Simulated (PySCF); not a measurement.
Calculation: B3LYP-D3(BJ)/def2-TZVP // PBE-D3(BJ)/def2-SVP in PySCF 2.14.0. Isolated molecules, 0 K electronic values unless said otherwise. B3LYP has the VWN-RPA correlation part, as in Gaussian. 

Reference species: [Au(CO)(CN)] (neutral, multiplicity 1).

HOMO: -8.69 eV
LUMO: -3.30 eV
coordination number: 2
mean distance from the central atom to its bonded neighbours: 1.962 Å

After one change: the HOMO rises by 2.10 eV; the LUMO rises by 1.97 eV; the coordination number stays essentially unchanged; the mean distance from the central atom to its bonded neighbours increases by 0.055 Å.

Name the change that produced these shifts. The new species is one of these.
(A) [Au(H2O)(CH3)]
(B) [Au(CNH)(CH3)]
(C) [Au(H2O)(CN)]
(D) [Au(H2O)(H)]

B, [Au(CNH)(CH3)]
